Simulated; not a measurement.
Kinetic energies: the exact non-interacting value of the Kohn-Sham orbitals and orbital-free approximations, as 100 (|E| - |E exact|)/|E exact|, negative where the magnitude is too small. Species: Tm59+ [Ne]; Rf2+ [Rn] 5f14 7s2. Calculated with a radial shooting solver on a logarithmic mesh with Libxc functionals: non-relativistic Kohn-Sham, PBE, spin-polarised, spherical densities, point nucleus. Every spin shell is full or empty, so the densities are truly spherical. Functionals are evaluated on that one density, not self-consistently.

| functional | Tm59+ | Rf2+ |
|---|---|---|
| exact (hartree) | 8931.16 | 34334.7 |
| Thomas-Fermi | -5.89 | -4.23 |
| von Weizsacker | -44.84 | -67.60 |
| TF + vW | +49.26 | +28.17 |
| TF + vW/9 | +0.23 | -0.63 |
| TF + vW/5 | +5.14 | +2.25 |
| LC94 | +0.87 | +0.04 |
| APBEK | +0.93 | +0.06 |
| revAPBEK | +1.24 | +0.18 |
| Perdew 92 | +0.25 | -0.62 |
| Thakkar | +0.49 | -0.84 |
| Pearson | -0.68 | -0.75 |
| PG1 | +23.27 | +11.22 |
| DePristo-Kress | +0.90 | -0.19 |
| Ernzerhof | +1.04 | -0.45 |

Run times: of two timed runs behind this, the shorter took 0.14 s of wall time and the longer 0.54 s, on one thread of Arm Neoverse N1. The hosts were shared, so the times are rough.
